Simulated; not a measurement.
`C#C[SiH](C)Cl` → `[CH3]`• + `C#C[SiH]Cl`•  (homolysis of the C–Si bond)

Computed with an electronic-structure code on PBE0-D4/def2-TZVP structures; ΔE is electronic, products minus reactants. CCSD(T)/CBS adds triple-zeta CCSD(T) − MP2 to the extrapolated MP2 energy (def2 sets, frozen cores). This one scheme is used for every species. DFT in def2-TZVPP. No spin–orbit coupling; open shells (•) take unrestricted orbitals.

| level | ΔE (eV) |
| --- | --- |
| r2SCAN0-D4 | 3.84 |
| LC-ωPBE | 4.00 |
| CCSD(T)/def2-SVP | 3.96 |
| HF/CBS(def2) | 3.00 |

Task: What does CCSD(T)/CBS give? (Estimate.)

Result: The calculation gave: +4.20 eV. The listed levels differ from it by -0.36, -0.20, -0.24, -1.20 eV.

Largest T1 diagnostic among the species: 0.024.

The D4 term adds +0.12 eV with B3LYP and +0.07 eV with PBE0; it sums over pairs of atoms, weighted by their polarisabilities, and B3LYP, whose exchange is more repulsive, gets the larger term. At CCSD(T), def2-SVP lies −0.24 eV from the extrapolated value and def2-TZVPP −0.11 eV: correlation converges slowly with the basis, and small sets miss more of it in the bonded molecule than in its fragments.

B3LYP here is the variant with VWN-RPA as its local correlation; programs differ in this.

CCSD(T)/CBS has its own doubt, a few kJ/mol and more with outer-core shells, so smaller differences from it don't rank the levels.

Wall-clock times of runs on species here (4 to 10 atoms): PBE0-D4/def2-TZVPP single point (3 runs), 0.35 to 8.5 s each; r2SCAN0-D4/def2-TZVPP single point (3 runs), 0.85 to 16 s each; PBE0-D4/def2-TZVP relaxation (3 runs), 1.4 to 58 s each; PBE0-D4/def2-TZVP vibrational analysis (3 runs), 3.1 s to 2.8 min each. They ran on 2 to 4 threads (processor not recorded). The program was a development build.
